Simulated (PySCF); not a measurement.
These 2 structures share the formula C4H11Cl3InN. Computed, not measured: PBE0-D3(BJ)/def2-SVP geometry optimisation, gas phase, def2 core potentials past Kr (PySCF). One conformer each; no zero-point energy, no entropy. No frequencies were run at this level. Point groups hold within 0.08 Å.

Question: Order them by energy at this level, lowest first, and give relative energies in kJ/mol.
A. In(NMe2Et)Cl3, `CC[N](C)(C)->[In]([Cl])([Cl])[Cl]`
B. `CC(C)(C)[NH2]->[In]([Cl])([Cl])[Cl]` (In(NH2tBu)Cl3)

Answer: B (0.0), A (48.8).

| SMILES | E (Eh) | E rel (kJ/mol) | dipole (D) | point group | A, B, C (MHz) |
| --- | --- | --- | --- | --- | --- |
| CC(C)(C)[NH2]->[In]([Cl])([Cl])[Cl] | -1783.46324 | 0.0 | 6.97 | near Cs | 763.2, 464.2, 454.6 |
| CC[N](C)(C)->[In]([Cl])([Cl])[Cl] | -1783.44466 | 48.8 | 6.37 | C1 | 707.2, 601.7, 571.9 |

How do the relative energies change in single points at PBE0/pcSseg-1 (def2-TZVP on In) (no added dispersion term) on the same geometries?

```tsv
SMILES	PBE0-D3(BJ)/def2-SVP (kJ/mol)	PBE0/pcSseg-1 (def2-TZVP on In) (kJ/mol)	shift
CC(C)(C)[NH2]->[In]([Cl])([Cl])[Cl]	0.0	0.0	0.0
CC[N](C)(C)->[In]([Cl])([Cl])[Cl]	48.8	57.7	+8.9
```

Each column counts from its own lowest isomer. The order is unchanged; the largest shift is 8.9 kJ/mol.

As an exercise, what shares would exp(−E/RT) give at 2000 K from these electronic energies alone (no entropy, no degeneracies)?

RT = 16.629 kJ/mol: CC(C)(C)[NH2]->[In]([Cl])([Cl])[Cl] 95.0 %, CC[N](C)(C)->[In]([Cl])([Cl])[Cl] 5.0 %.

Wall-clock times with 20 atoms in the input: PBE0/pcSseg-1 In:def2-TZVP NMR shielding (2 runs), 3.5 to 3.9 min each; PBE0-D3(BJ)/def2-SVP geometry optimisation (2 runs), 22 to 25 min each. They ran on one thread of Intel Xeon at 2.5 GHz. The times give a sense of scale, and aren't a controlled comparison. The hosts were shared with other jobs.
